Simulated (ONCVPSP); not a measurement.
# How hard is this Ce (Z = 58) ONCV potential?

| Item | Value |
| --- | --- |
| Element | cerium |
| Generator | ONCVPSP 4.0.1 |
| Type | optimised norm-conserving Vanderbilt (ONCV) |
| Functional | PBE |
| Relativity | scalar-relativistic |
| Frozen core | [Kr] 4d10 |
| Valence charge | 12 |
| Reference configuration | 4f0.5 5s2 5p6 5d1.5 6s2 |
| Partial waves | 5s+6s: rc 2.00 bohr, ncon 4, nbas 8, qcut 5 1/bohr, 2 projectors; 5p: rc 2.60 bohr, ncon 4, nbas 7, qcut 4.3 1/bohr, 1 projector; 5d: rc 2.40 bohr, ncon 5, nbas 9, qcut 4.5 1/bohr, 2 projectors, debl 2.4 Ha; 4f: rc 1.65 bohr, ncon 5, nbas 10, qcut 10.5 1/bohr, 1 projector |
| Local potential | polynomial inside 1.20 bohr (lpopt 5, dvloc0 0 Ha) |
| Core correction | polynomial model core, fcfact 0.35 |

**Question.** For each optimised wave give the share of its norm inside rc, the residual kinetic energy above qcut (Ha) and the cutoffs (Ha) for errors of 10, 1, 0.1 and 0.01 mHa per electron.

**Answer.**

```
         wave  norm inside rc  residual KE  10 mHa  1 mHa  0.1 mHa  0.01 mHa
           5s           0.853      1.6e-04     8.3   10.8     16.0      42.6
           6s           0.046      6.3e-05     6.5    9.7     12.1      20.9
           5p           0.918      7.9e-06     4.1    5.2      6.5       8.1
           5d           0.440      1.7e-05     4.7    6.4      7.8      19.9
d projector 2           0.174      1.2e-04     6.5    7.9     11.3      24.4
           4f           0.873      5.0e-05    42.7   48.5     53.6     130.9
```

The occupied waves need 49 Ha and 54 Ha for 1 and 0.1 mHa. Note: ghosts flagged at negative energy: s at -117.0 eV, p at -20.3 eV; no localised positive-energy state flagged. A true bound ghost makes a file unfit for plane-wave use. 2 of 4 tests not solved or not reliable.

The ONCVPSP run behind this took 4.9 s on one thread (processor not recorded).
